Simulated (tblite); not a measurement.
A geometry optimisation, step by step.

Species: C₄H₇NS₂Si.
SMILES with atom numbers: `[CH3:1][S:2][S:3]/[CH:4]=[CH:5]/[SiH2:6][C:7]#[N:8]` (hydrogens: H9, H10, H11 on C1; H12 on C4; H13 on C5; H14, H15 on Si6)

Computed with GFN2-xTB (tblite), gas phase: L-BFGS steps from a force-field or distance-geometry start until the largest atomic force falls under 0.01 eV/Å. 11 of its 72 geometries are shown.

Step 0: E = -631.1379 eV, largest atomic force 1.933 eV/Å
```
atom  x, y, z in Å  |  force x, y, z in eV/Å
C1      3.159   -0.993    0.210   -0.237  -0.403   0.362
S2      2.912    0.608   -0.625    0.143  -0.027   0.141
S3      1.599    1.536    0.648    0.484  -0.129  -0.319
C4      0.098    0.951   -0.017   -1.438   0.031   0.843
C5     -1.048    1.067    0.683    0.889  -0.075  -0.134
Si6    -2.703    0.487    0.102   -0.783   0.442  -0.688
C7     -2.998   -1.321    0.504   -0.238  -1.639   0.391
N8     -3.170   -2.440    0.761    0.290   1.861  -0.436
H9      2.211   -1.541    0.269    0.159   0.241  -0.035
H10     3.556   -0.848    1.219   -0.066   0.106  -0.254
H11     3.856   -1.591   -0.368    0.042   0.223  -0.107
H12     0.114    0.473   -0.989    0.229   0.141   0.175
H13    -1.075    1.541    1.663    0.462  -0.054  -0.207
H14    -3.724    1.349    0.738    0.084  -0.366   0.034
H15    -2.790    0.729   -1.360   -0.021  -0.354   0.233
```

Step 7: E = -631.2836 eV, largest atomic force 0.197 eV/Å
```
atom  x, y, z in Å  |  force x, y, z in eV/Å
C1      3.153   -1.013    0.223    0.021   0.025  -0.009
S2      2.942    0.587   -0.622   -0.082   0.074  -0.055
S3      1.624    1.524    0.616   -0.010   0.027   0.083
C4      0.063    0.942    0.023    0.136  -0.042  -0.085
C5     -1.069    1.051    0.704    0.116   0.089   0.054
Si6    -2.748    0.517    0.064    0.102   0.168  -0.001
C7     -2.998   -1.288    0.493   -0.028   0.036  -0.037
N8     -3.158   -2.393    0.750    0.027   0.028  -0.001
H9      2.198   -1.530    0.270    0.070   0.000   0.003
H10     3.555   -0.836    1.216   -0.013  -0.056  -0.001
H11     3.863   -1.566   -0.383   -0.025  -0.052   0.044
H12     0.138    0.495   -0.955   -0.047  -0.074  -0.075
H13    -1.009    1.540    1.666   -0.066  -0.042   0.090
H14    -3.754    1.308    0.764   -0.145  -0.055   0.035
H15    -2.804    0.669   -1.389   -0.056  -0.125  -0.044
```

Step 14: E = -631.2994 eV, largest atomic force 0.052 eV/Å
```
atom  x, y, z in Å  |  force x, y, z in eV/Å
C1      3.157   -1.008    0.219    0.004  -0.022   0.003
S2      2.935    0.591   -0.628    0.025  -0.014  -0.019
S3      1.630    1.521    0.624   -0.040  -0.022   0.024
C4      0.073    0.938    0.023    0.012   0.014  -0.011
C5     -1.057    1.064    0.707   -0.005   0.018   0.010
Si6    -2.742    0.546    0.062    0.015   0.010   0.009
C7     -2.998   -1.259    0.482    0.029  -0.001   0.023
N8     -3.148   -2.364    0.744    0.004  -0.020  -0.002
H9      2.205   -1.529    0.269   -0.007  -0.005  -0.006
H10     3.555   -0.841    1.215    0.010   0.015  -0.004
H11     3.863   -1.573   -0.379    0.013  -0.005  -0.006
H12     0.134    0.486   -0.956   -0.001   0.015   0.016
H13    -1.003    1.528    1.684   -0.011  -0.003  -0.006
H14    -3.789    1.281    0.769   -0.037   0.017  -0.013
H15    -2.820    0.626   -1.397   -0.011   0.002  -0.017
```

Step 21: E = -631.3010 eV, largest atomic force 0.033 eV/Å
```
atom  x, y, z in Å  |  force x, y, z in eV/Å
C1      3.161   -1.014    0.216    0.005   0.003  -0.001
S2      2.937    0.587   -0.628   -0.001  -0.003  -0.020
S3      1.631    1.504    0.635   -0.024   0.004   0.014
C4      0.070    0.944    0.024    0.005  -0.011   0.010
C5     -1.061    1.075    0.706   -0.014   0.001   0.006
Si6    -2.745    0.552    0.063    0.006  -0.014   0.006
C7     -2.981   -1.256    0.494   -0.018   0.013  -0.015
N8     -3.140   -2.363    0.741    0.030   0.005   0.013
H9      2.208   -1.533    0.266    0.015  -0.012   0.005
H10     3.559   -0.837    1.210    0.002  -0.023   0.006
H11     3.869   -1.579   -0.380    0.001   0.001  -0.006
H12     0.131    0.493   -0.955   -0.011   0.026   0.011
H13    -1.008    1.529    1.688   -0.001   0.010  -0.018
H14    -3.808    1.283    0.755    0.002   0.001  -0.010
H15    -2.828    0.621   -1.397    0.002  -0.001   0.001
```

Step 28: E = -631.3026 eV, largest atomic force 0.059 eV/Å
```
atom  x, y, z in Å  |  force x, y, z in eV/Å
C1      3.170   -1.022    0.212   -0.007   0.006  -0.005
S2      2.927    0.580   -0.627   -0.007  -0.014   0.029
S3      1.626    1.485    0.652    0.034   0.020   0.006
C4      0.063    0.949    0.033   -0.014   0.008  -0.018
C5     -1.071    1.087    0.709   -0.027   0.015   0.008
Si6    -2.751    0.559    0.061   -0.035  -0.048   0.000
C7     -2.975   -1.251    0.498    0.020   0.022  -0.003
N8     -3.104   -2.361    0.751    0.009   0.028   0.005
H9      2.221   -1.548    0.265    0.006  -0.019   0.000
H10     3.569   -0.848    1.206    0.007  -0.005  -0.010
H11     3.879   -1.582   -0.388   -0.001   0.014  -0.006
H12     0.121    0.516   -0.953    0.000  -0.030  -0.016
H13    -1.018    1.543    1.689   -0.010  -0.006   0.025
H14    -3.828    1.287    0.731    0.008   0.007   0.014
H15    -2.833    0.615   -1.399    0.016   0.004  -0.026
```

Step 36: E = -631.3047 eV, largest atomic force 0.019 eV/Å
```
atom  x, y, z in Å  |  force x, y, z in eV/Å
C1      3.178   -1.038    0.207    0.004  -0.003   0.000
S2      2.909    0.569   -0.615   -0.013  -0.004   0.013
S3      1.614    1.472    0.673    0.004  -0.004  -0.003
C4      0.045    0.962    0.041    0.003  -0.016   0.004
C5     -1.092    1.109    0.709    0.005  -0.014   0.007
Si6    -2.765    0.569    0.048    0.005  -0.003  -0.001
C7     -2.954   -1.239    0.503    0.009   0.010   0.004
N8     -3.048   -2.348    0.774   -0.001   0.009   0.004
H9      2.242   -1.586    0.263   -0.006   0.013  -0.005
H10     3.588   -0.870    1.198   -0.003   0.003   0.003
H11     3.892   -1.575   -0.408    0.003   0.003  -0.011
H12     0.105    0.529   -0.946    0.002  -0.004  -0.003
H13    -1.045    1.551    1.696   -0.010   0.009  -0.003
H14    -3.847    1.295    0.711    0.000  -0.007  -0.006
H15    -2.825    0.610   -1.415   -0.002   0.008  -0.002
```

Step 43: E = -631.3050 eV, largest atomic force 0.024 eV/Å
```
atom  x, y, z in Å  |  force x, y, z in eV/Å
C1      3.179   -1.039    0.206    0.000   0.003  -0.004
S2      2.905    0.568   -0.613   -0.008   0.016   0.015
S3      1.611    1.468    0.679    0.007  -0.017  -0.015
C4      0.043    0.958    0.044    0.001   0.004   0.007
C5     -1.095    1.108    0.710    0.004   0.005  -0.007
Si6    -2.765    0.570    0.044    0.002   0.009  -0.001
C7     -2.947   -1.235    0.505   -0.007  -0.008  -0.004
N8     -3.040   -2.343    0.780    0.002  -0.005   0.008
H9      2.244   -1.588    0.261   -0.003   0.002  -0.002
H10     3.590   -0.874    1.197   -0.001   0.003  -0.002
H11     3.893   -1.572   -0.413    0.000  -0.005  -0.001
H12     0.103    0.526   -0.944    0.005  -0.007   0.015
H13    -1.052    1.554    1.695    0.004  -0.002  -0.003
H14    -3.850    1.293    0.706   -0.004   0.000  -0.004
H15    -2.825    0.613   -1.418   -0.001   0.004  -0.001
```

Step 50: E = -631.3053 eV, largest atomic force 0.016 eV/Å
```
atom  x, y, z in Å  |  force x, y, z in eV/Å
C1      3.180   -1.039    0.200   -0.001   0.000   0.000
S2      2.905    0.573   -0.607    0.010   0.000  -0.007
S3      1.610    1.459    0.690   -0.006   0.007   0.013
C4      0.043    0.951    0.052   -0.003   0.000   0.000
C5     -1.098    1.110    0.710   -0.001  -0.005   0.002
Si6    -2.766    0.572    0.037   -0.002   0.008  -0.002
C7     -2.944   -1.232    0.504   -0.001   0.000   0.003
N8     -3.028   -2.337    0.797   -0.001  -0.003  -0.005
H9      2.244   -1.586    0.255   -0.001  -0.001  -0.005
H10     3.591   -0.877    1.192    0.005  -0.003  -0.002
H11     3.892   -1.570   -0.422   -0.003   0.000   0.001
H12     0.107    0.510   -0.931    0.003  -0.005  -0.002
H13    -1.058    1.560    1.693   -0.005   0.010  -0.003
H14    -3.858    1.290    0.694    0.002   0.003   0.001
H15    -2.823    0.623   -1.425    0.004  -0.010   0.006
```

Step 57: E = -631.3056 eV, largest atomic force 0.021 eV/Å
```
atom  x, y, z in Å  |  force x, y, z in eV/Å
C1      3.180   -1.038    0.194    0.000  -0.002   0.002
S2      2.908    0.582   -0.599    0.001  -0.009  -0.002
S3      1.607    1.454    0.702    0.003   0.002   0.005
C4      0.043    0.944    0.060    0.004  -0.003   0.005
C5     -1.102    1.111    0.710    0.002   0.019  -0.006
Si6    -2.769    0.574    0.035    0.005  -0.006  -0.001
C7     -2.944   -1.229    0.507   -0.001  -0.003   0.005
N8     -3.021   -2.333    0.802   -0.005  -0.003  -0.005
H9      2.243   -1.584    0.244   -0.002   0.006   0.006
H10     3.594   -0.883    1.186   -0.005  -0.011   0.003
H11     3.890   -1.569   -0.430    0.003   0.018  -0.011
H12     0.114    0.492   -0.918   -0.010  -0.004   0.004
H13    -1.067    1.576    1.687    0.006   0.001   0.003
H14    -3.863    1.294    0.688    0.006   0.001  -0.005
H15    -2.817    0.618   -1.427   -0.006  -0.005  -0.002
```

Step 64: E = -631.3061 eV, largest atomic force 0.024 eV/Å
```
atom  x, y, z in Å  |  force x, y, z in eV/Å
C1      3.181   -1.036    0.184    0.000   0.003  -0.003
S2      2.912    0.596   -0.584   -0.011   0.006   0.017
S3      1.604    1.445    0.726    0.001  -0.003  -0.012
C4      0.043    0.932    0.076    0.007   0.005  -0.002
C5     -1.107    1.123    0.708    0.000   0.000   0.010
Si6    -2.769    0.575    0.030    0.004  -0.023   0.007
C7     -2.943   -1.226    0.514    0.007   0.001  -0.009
N8     -3.015   -2.331    0.807   -0.009   0.009   0.002
H9      2.240   -1.577    0.228    0.009  -0.008  -0.002
H10     3.597   -0.903    1.178   -0.001   0.002  -0.004
H11     3.887   -1.557   -0.453   -0.004  -0.006   0.000
H12     0.120    0.457   -0.891    0.000   0.004   0.007
H13    -1.080    1.608    1.675    0.007   0.009   0.001
H14    -3.865    1.301    0.672   -0.003   0.001  -0.004
H15    -2.810    0.602   -1.432   -0.007  -0.001  -0.009
```

Step 71: E = -631.3063 eV, largest atomic force 0.010 eV/Å
```
atom  x, y, z in Å  |  force x, y, z in eV/Å
C1      3.182   -1.037    0.178    0.002  -0.002   0.001
S2      2.911    0.603   -0.573   -0.001   0.002  -0.006
S3      1.601    1.442    0.739    0.004   0.001   0.001
C4      0.043    0.928    0.086    0.001   0.005  -0.001
C5     -1.110    1.131    0.710   -0.003   0.000   0.002
Si6    -2.768    0.574    0.027    0.000   0.004  -0.002
C7     -2.938   -1.225    0.515   -0.001   0.005   0.000
N8     -3.013   -2.329    0.814   -0.005  -0.008   0.002
H9      2.242   -1.581    0.219   -0.001  -0.002   0.000
H10     3.601   -0.914    1.171    0.000   0.000   0.005
H11     3.886   -1.551   -0.467    0.002  -0.002  -0.004
H12     0.122    0.441   -0.874    0.005   0.000   0.001
H13    -1.086    1.629    1.670   -0.005   0.002   0.000
H14    -3.867    1.303    0.660   -0.001  -0.006   0.000
H15    -2.809    0.594   -1.436    0.003   0.001   0.001
```

**Question.** Summarise the path.

**Answer.** The energy falls by 16.25 kJ/mol from step 0 to step 71; nine tenths of that is first reached at step 9. It rises by more than 0.2 meV at step 1. The largest force goes from 1.933 to 0.010 eV/Å. Among the bonds C5–Si6 changes most, from 1.847 to 1.877 Å; the atoms move by 0.120 Å rms after alignment.

What follows is the cost of the whole relaxation. On one thread of an Intel Xeon at 2.50 GHz, shared host with 64 logical CPUs at a one-minute load of 60, this took 1.8 s.
